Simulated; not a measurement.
The berkelium ion Bk56+, 41 electrons, occupied as [Kr] 4d5. All-electron calculation, Dirac Kohn-Sham, LB94 model potential, spin-unpolarised, spherical densities, finite nucleus; open shells fill j = l - 1/2 first; Fermi nuclear charge, rms radius 5.82 fm (estimated from 0.836 A^(1/3) + 0.57 fm). Program: a radial shooting solver on a logarithmic mesh with Libxc functionals.

Spin-orbit splittings of the eigenvalues, e(l+1/2) - e(l-1/2), with zeta = 2 splitting/(2l+1) and mean radii in bohr:

[
 {"shell": "2p", "occ.": "6", "splitting (eV)": "5035", "zeta (eV)": "3357", "<r> j=l-1/2": "0.04165", "<r> j=l+1/2": "0.05257"},
 {"shell": "3p", "occ.": "6", "splitting (eV)": "1203", "zeta (eV)": "802.1", "<r> j=l-1/2": "0.1256", "<r> j=l+1/2": "0.1442"},
 {"shell": "3d", "occ.": "10", "splitting (eV)": "238.4", "zeta (eV)": "95.36", "<r> j=l-1/2": "0.1238", "<r> j=l+1/2": "0.1293"},
 {"shell": "4p", "occ.": "6", "splitting (eV)": "393.2", "zeta (eV)": "262.1", "<r> j=l-1/2": "0.2675", "<r> j=l+1/2": "0.2961"},
 {"shell": "4d", "occ.": "5", "splitting (eV)": "78.29", "zeta (eV)": "31.31", "<r> j=l-1/2": "0.2828", "<r> j=l+1/2": "0.2904"}
]

Run time: the calculation behind this took 0.13 s of wall time on one thread (processor not recorded).
